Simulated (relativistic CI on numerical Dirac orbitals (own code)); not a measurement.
## Energy levels of Ac⁹⁺

Computed by Dirac-Coulomb-Breit CI, KLI orbitals optimised for each configuration, model QED (radiative potential, 1s self-energy scaled to tabulated hydrogen-like ionisation energies), unscaled Slater integrals (own radial code, finite nucleus).

Configuration list (outside the closed core [Xe] 4f14): 5d10 6s2, 5d10 6s 6p, 5d10 6s 6d, 5d10 6s 5f, 5d10 6s 6f, 5d9 6s2 5f, 5d10 6p 6d, 5d10 6s 6g, 5d10 6s 7s, 5d10 5f 6d, 5d9 6s2 6p, 5d10 6s 7p, 5d9 6s2 5g, 5d10 5g 6p, 5d10 6s 5g, 5d10 6s 7d, 5d10 6s 8s, 5d10 5f 5g, 5d10 6p 6g, 5d10 6s 8p, 5d10 6p2, 5d9 5f 6p2, 5d10 5f2, 5d9 5f3, 5d10 5f 6p, 5d9 5f2 6p, 5d10 6d2, 5d9 5f 6d2, 5d10 6f2, 5d9 5f 6f2, 5d10 5g2, 5d9 5f 5g2. Double excitations out of closed p, d and f shells are left out; levels of such configurations are missing from the list, as are those of other unlisted configurations, and high levels can miss mixing partners. Some configurations lack a partner that the ground configuration has and come out too high, among them 5d9 6s2 6p, 5d9 6s2 5g.

| No. | Configuration | Term | J | E (cm⁻¹) | % | Landé g | Lifetime (s) | jj configuration (%) |
| --- | --- | --- | --- | --- | --- | --- | --- | --- |
| 1 | 5d10 6s2 | 1S | 0 | 0 | 99 |  |  | closed (99) |
| 2 | 5d10 6s 6p | 3P° | 0 | 118285 | 99 |  |  | 6s 6p1/2 (99) |
| 3 | 5d10 6s 6p | 3P° | 1 | 128096 | 81 | 1.409 | 1.45e-09 | 6s 6p1/2 (96) |
| 4 | 5d10 6s 6p | 3P° | 2 | 198792 | 99 | 1.501 | 2.32e-04 | 6s 6p3/2 (99) |
| 5 | 5d10 6s 6p | 1P° | 1 | 223737 | 79 | 1.091 | 5.42e-11 | 6s 6p3/2 (94) |
| 6 | 5d10 6s 5f | 3F° | 2 | 296146 | 99 | 0.665 | 5.57e-05 | 6s 5f5/2 (99) |
| 7 | 5d10 6s 5f | 3F° | 3 | 297543 | 97 | 1.081 | 8.31e-05 | 6s 5f5/2 (71) |
| 8 | 5d10 6s 5f | 3F° | 4 | 300190 | 99 | 1.250 | 6.57e-04 | 6s 5f7/2 (99) |
| 9 | 5d10 6p2 | 3P | 0 | 302423 | 76 |  | 7.38e-11 | 6p1/2^2 (98) |
| 10 | 5d10 6s 5f | 1F° | 3 | 310772 | 96 | 1.001 | 3.56e-04 | 6s 5f7/2 (71) |
| 11 | 5d10 6p2 | 1D | 2 | 368339 | 60 | 1.150 | 9.11e-11 | 6p1/2 6p3/2 (90) |
| 12 | 5d10 6p2 | 3P | 1 | 368411 | 100 | 1.501 | 3.97e-11 | 6p1/2 6p3/2 (100) |
| 13 | 5d10 6s 6d | 3D | 2 | 427702 | 52 | 1.161 | 2.24e-11 | 6s 6d3/2 (77) |
| 14 | 5d10 6s 6d | 3D | 1 | 428567 | 99 | 0.499 | 1.87e-11 | 6s 6d3/2 (99) |
| 15 | 5d10 6s 6d | 3D | 2 | 437776 | 42 | 1.239 | 3.74e-11 | 6s 6d5/2 (54) |
| 16 | 5d10 6s 6d | 3D | 3 | 439219 | 91 | 1.325 | 3.21e-11 | 6s 6d5/2 (91) |
| 17 | 5d10 5f 6p | 3G | 3 | 450613 | 71 | 0.829 | 2.51e-10 | 5f5/2 6p1/2 (99) |
| 18 | 5d10 5f 6p | 3F | 2 | 454915 | 31 | 0.982 | 4.75e-11 | 5f5/2 6p1/2 (62) |
| 19 | 5d10 5f 6p | 3G | 4 | 461210 | 46 | 1.096 | 2.41e-10 | 5f7/2 6p1/2 (98) |
| 20 | 5d10 5f 6p | 3D | 3 | 462303 | 39 | 1.183 | 1.02e-10 | 5f7/2 6p1/2 (90) |
| 21 | 5d10 6p2 | 1S | 0 | 471537 | 73 |  | 3.05e-11 | 6p3/2^2 (96) |
| 22 | 5d10 6s 6d | 1D | 2 | 477621 | 33 | 0.959 | 2.01e-11 | 5f5/2 6p1/2 (28) |
| 23 | 5d10 6s 7s | 3S | 1 | 520750 | 100 | 2.002 | 1.73e-11 | 6s 7s (100) |
| 24 | 5d10 5f 6p | 1F | 3 | 526691 | 39 | 0.960 | 7.20e-11 | 5f5/2 6p3/2 (93) |
| 25 | 5d10 5f 6p | 3F | 4 | 530576 | 55 | 1.160 | 7.03e-11 | 5f7/2 6p3/2 (53) |
| 26 | 5d10 6s 7s | 1S | 0 | 532338 | 99 |  | 1.65e-11 | 6s 7s (99) |
| 27 | 5d10 5f 6p | 3G | 5 | 534057 | 99 | 1.200 | 8.01e-11 | 5f7/2 6p3/2 (99) |
| 28 | 5d9 6s2 6p | 3P° | 2 | 536491 | 58 | 1.331 | 8.63e-09 | 5d5/2^5 6p1/2 (98) |
| 29 | 5d10 5f 6p | 3D | 2 | 536814 | 61 | 0.991 | 4.95e-11 | 5f5/2 6p3/2 (93) |
| 30 | 5d10 5f 6p | 3D | 3 | 537287 | 55 | 1.203 | 5.64e-11 | 5f7/2 6p3/2 (92) |
| 31 | 5d9 6s2 6p | 3F° | 3 | 539937 | 47 | 1.101 | 1.58e-08 | 5d5/2^5 6p1/2 (99) |
| 32 | 5d10 5f 6p | 1G | 4 | 541415 | 72 | 1.042 | 8.90e-11 | 5f5/2 6p3/2 (51) |
| 33 | 5d10 5f 6p | 3D | 1 | 541527 | 99 | 0.498 | 4.78e-11 | 5f5/2 6p3/2 (99) |
| 34 | 5d10 5f 6p | 1D | 2 | 556169 | 67 | 1.015 | 3.37e-11 | 5f7/2 6p3/2 (87) |
| 35 | 5d10 6p 6d | 3F° | 2 | 564028 | 73 | 0.755 | 1.37e-10 | 6p1/2 6d3/2 (95) |
| 36 | 5d10 6p 6d | 3D° | 1 | 579912 | 42 | 0.945 | 2.91e-11 | 6p1/2 6d3/2 (73) |
| 37 | 5d10 6s 7p | 3P° | 0 | 584987 | 99 |  | 9.71e-11 | 6s 7p1/2 (99) |
| 38 | 5d10 6p 6d | 3F° | 3 | 586273 | 59 | 1.116 | 6.31e-11 | 6p1/2 6d5/2 (92) |
| 39 | 5d10 6p 6d | 3P° | 2 | 586743 | 43 | 1.269 | 3.81e-11 | 6p1/2 6d5/2 (96) |
| 40 | 5d10 6s 7p | 3P° | 1 | 587588 | 50 | 1.195 | 2.93e-11 | 6s 7p1/2 (72) |
| 41 | 5d9 6s2 6p | 3F° | 2 | 588644 | 78 | 0.752 | 2.42e-09 | 5d3/2^3 5d5/2^6 6p1/2 (95) |
| 42 | 5d9 6s2 6p | 3D° | 1 | 596789 | 39 | 0.929 | 4.54e-11 | 5d3/2^3 5d5/2^6 6p1/2 (80) |
| 43 | 5d10 5f2 | 3H | 4 | 614175 | 95 | 0.808 | 1.60e-06 | 5f5/2^2 (90) |
| 44 | 5d10 6s 7p | 3P° | 2 | 616936 | 96 | 1.487 | 6.24e-11 | 6s 7p3/2 (96) |
| 45 | 5d10 5f2 | 3H | 5 | 617413 | 100 | 1.033 | 3.00e-05 | 5f5/2 5f7/2 (100) |

Energies count from the lowest computed level; ° marks odd parity; lifetimes are radiative, by E1, M1, E2, M2, E3 decay to levels of this space only; some are left blank where a channel outside the calculation adds to the decay or the decay crosses a small, uncertain gap. Filled j subshells are mostly left out of the jj labels.

The mean weight of the leading LS term, summed over parents, in these 45 levels is 73 %, and that of the leading jj configuration (from the same eigenvectors) 88 %, so jj coupling describes them better and the LS labels are nominal.

At this charge transitions that keep the count of f electrons are usually good to a few per cent. Levels and lines within the n = 5 or 6 shells can be off by up to 10 % or somewhat more, and those that change n by about 2 %, since core polarisation is missing. Levels that differ in their count of f electrons can be misplaced by several ten thousand cm⁻¹, since the correlation energy of f electrons is missing or only estimated; rates across such gaps can be off by orders of magnitude.

LS names give the leading component of a level, which can be under half, so a name can repeat, a term be missing and a line seem to break the LS rules.

The run behind this took 11 s of wall time on one thread of Arm Neoverse V2. The host was shared with other jobs, which can slow a run.
